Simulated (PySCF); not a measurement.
Ranking problems on computed properties.

Species are written as SMILES; each is one conformer at its optimised geometry, gas phase, non-relativistic unless stated. Electronic properties by PySCF.

The conformers computed, where there is a choice (atom-mapped SMILES and torsion angles):
- `[CH3:1][C:2]#[C:3]/[C:4]=[CH:5]\[CH2:6][CH2:7][CH3:8]`: C4–C5–C6–C7 120°, C5–C6–C7–C8 178°
- `[CH2:1]=[N:2][SiH:3][CH2:4][S:5][SiH3:6]`: C1–N2–Si3–C4 180°, N2–Si3–C4–S5 -104°, Si3–C4–S5–Si6 75°
- `[CH2:1]=[N:2][SiH2:3][CH2:4][S:5][SiH2:6]`: C1–N2–Si3–C4 -107°, N2–Si3–C4–S5 77°, Si3–C4–S5–Si6 83°
- `[CH3:1][CH:2]([CH3:3])[C:4]1[CH:5]=[CH:6][CH:7]=[CH:8]1`: C1–C2–C4–C5 -119°
- `[CH2:1][C@H:2]1[CH:3]=[CH:4]/[C:5]1=[CH:6]/[CH2:7][CH3:8]`: C5–C6–C7–C8 -120°
- `[CH:1]#[C:2][C@@:3]([CH3:4])([CH:5]=[CH2:6])[CH2:7][CH2:8]`: C2–C3–C5–C6 16°, C2–C3–C7–C8 -60°

The conformers of `C=C[C@@]12CCC[C]1C2` [doublet state] aren't listed.

(1) Rank by isotropic g value, highest first (unrestricted B3LYP/pcH-1, mean-field spin–orbit at GFN2-xTB geometries).
A. `N(=C)[SiH2]CS[SiH2]` [radical]
B. `C=N[SiH]CS[SiH3]` [radical]
C. `[CH2]C1=CC=CC1(C)C` [radical]
D. `[C@@]12(C=C)[C](C1)CCC2` [radical]
E. `CC(C)[C]1C=CC=C1` [radical]
F. `[C](/C#CC)=C/CCC` [radical]

(2) Give the two extremes of that set as shifts from the free-electron value 2.002319.

(3) Rank by smallest rotational constant, lowest first (GFN2-xTB).
A. `[CH2]C1=CC=CC1(C)C` [radical]
B. `C=N[SiH2]CS[SiH2]` [radical]
C. `CC#C/[C]=C\CCC` [radical]
D. `CC(C)[C]1C=CC=C1` [radical]
E. `[CH2][C@H]1C=C/C1=C/CC` [radical]
F. `C#C[C@@](C)(C=C)C[CH2]` [radical]

Results:

(1) A (2.00420), D (2.00270), C (2.00258), E (2.00246), F (2.00214), B (2.00179).

(2) `C=N[SiH]CS[SiH3]` [doublet state]: -530 ppm; `C=N[SiH2]CS[SiH2]` [doublet state]: +1880 ppm.

(3) C (0.569 GHz), B (0.877 GHz), E (1.113 GHz), D (1.341 GHz), A (1.693 GHz), F (1.807 GHz).

Timing: 8 timed runs behind this (inputs of 14 to 19 atoms) needed 60 s to 1.8 min of wall time each (median 84 s), on one thread of various AMD EPYC, Arm Neoverse and Intel Xeon processors. The hosts were shared with other jobs.
